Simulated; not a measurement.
A geometry relaxed with PBE-D3(BJ)/def2-TZVP, charge 0, multiplicity 2:

```xyz
7

C     -0.7129    -0.0130     0.0954
C      0.7510     0.1303    -0.1774
O      1.2504     1.0496    -0.8341
S      1.9353    -0.9911     0.4050
H     -1.0676    -0.9808    -0.2874
H     -1.2677     0.8047    -0.3824
H     -0.8886     0.0003     1.1809
```

### Question
Write the SMILES and the bond lengths and angles.

### Answer
`CC(=O)[S]`
Bonds (Å): C1–C2 1.496, C1–H5 1.100, C1–H6 1.098, C1–H7 1.100, C2–O3 1.235, C2–S4 1.732. Bond angles (°): C2–C1–H5 109.7, C2–C1–H6 110.1, C2–C1–H7 109.6, H5–C1–H6 109.9, H5–C1–H7 107.6, H6–C1–H7 109.9, C1–C2–O3 124.3, C1–C2–S4 123.1, O3–C2–S4 112.6.
